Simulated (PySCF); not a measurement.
Computed magnetic data of one metal complex (SC-NEVPT2 in the d shell, PySCF, with spin-orbit coupling):

| T / K | χT / cm³ K mol⁻¹ | μeff / μB |
| --- | --- | --- |
| 2 | 0.002 | 0.14 |
| 5 | 0.004 | 0.17 |
| 10 | 0.005 | 0.21 |
| 20 | 0.009 | 0.28 |
| 30 | 0.013 | 0.33 |
| 50 | 0.021 | 0.41 |
| 75 | 0.031 | 0.50 |
| 100 | 0.041 | 0.57 |
| 150 | 0.060 | 0.69 |
| 200 | 0.079 | 0.80 |
| 250 | 0.099 | 0.89 |
| 300 | 0.118 | 0.97 |

Powder magnetisation at 2 K: 0.00 μB at 0.5 T, 0.00 μB at 1 T, 0.00 μB at 2 T, 0.01 μB at 3 T, 0.01 μB at 5 T, 0.01 μB at 7 T.

Problem. Which of these complexes, all computed at model or optimised geometries, gave the data?
A. [MoF6]- (d1, octahedral)
B. [MnO4]2- (d1, tetrahedral)
C. [TiCl5]2- (d1, trigonal bipyramidal)
D. [Cu(NCH)6]2+ (d9, octahedral)

Solution. A. [MoF6]- (d1, octahedral) has NEVPT2: 2S+1 = 2, 0.97 μB at 300 K, 0.21 μB at 10 K, 0.01 μB at 7 T. The others: [TiCl5]2- (d1, trigonal bipyramidal) has NEVPT2: 2S+1 = 2, 1.80 μB at 300 K, 1.51 μB at 10 K, 0.84 μB at 7 T; [Cu(NCH)6]2+ (d9, octahedral) has NEVPT2: 2S+1 = 2, 1.98 μB at 300 K, 1.94 μB at 10 K, 1.11 μB at 7 T; [MnO4]2- (d1, tetrahedral) has NEVPT2: 2S+1 = 2, 1.72 μB at 300 K, 1.71 μB at 10 K, 0.97 μB at 7 T.

The d shell alone is too small an active space for [MoF6]- (an active orbital has only 0.63 squared overlap with the free ion's shell): its levels, fitted parameters, g values and moments show what this model gives and aren't sound predictions.

The d shell alone is too small an active space for [MnO4]2- (an active orbital has only 0.52 squared overlap with the free ion's shell): its levels, fitted parameters, g values and moments show what this model gives and aren't sound predictions.

On [MoF6]-: The ground state is orbitally degenerate in this regular structure, which would distort (Jahn–Teller), so its moment is that of the undistorted model.

Run times: 4 timed runs behind this (inputs of 5 to 19 atoms) took 4.3 to 39 s of wall time each, on one thread of various Arm Neoverse and Intel Xeon processors. The hosts were shared with other jobs, which can slow a run.
